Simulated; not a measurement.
P2+, configuration [Ne] 3s2 3p(up 0.5, down 0.5) (fractional occupations, a model configuration). All-electron calculation, non-relativistic Kohn-Sham, PBE, spin-polarised, spherical densities, point nucleus. Program: a radial shooting solver on a logarithmic mesh with Libxc functionals.

Normalised radial functions P(r) = r R(r), r in bohr:

| r | 3p |
|---|---|
| 0.00424 | 0.0006 |
| 0.006078 | 0.0012 |
| 0.008781 | 0.0024 |
| 0.01259 | 0.0047 |
| 0.01804 | 0.0093 |
| 0.02586 | 0.0180 |
| 0.03706 | 0.0341 |
| 0.05312 | 0.0623 |
| 0.07676 | 0.1099 |
| 0.11 | 0.1787 |
| 0.1577 | 0.2641 |
| 0.226 | 0.3400 |
| 0.324 | 0.3523 |
| 0.4681 | 0.2291 |
| 0.6709 | -0.0533 |
| 0.9616 | -0.4262 |
| 1.378 | -0.7179 |
| 1.976 | -0.7324 |
| 2.854 | -0.4550 |
| 4.091 | -0.1623 |
| 5.864 | -0.0267 |

3p: eigenvalue -24.285 eV, 1 radial node at r = 0.634 bohr, <r> = 1.97 bohr, 90 % of the charge inside 3.00 bohr.

The calculation behind this needed 0.14 s on one thread (processor not recorded).
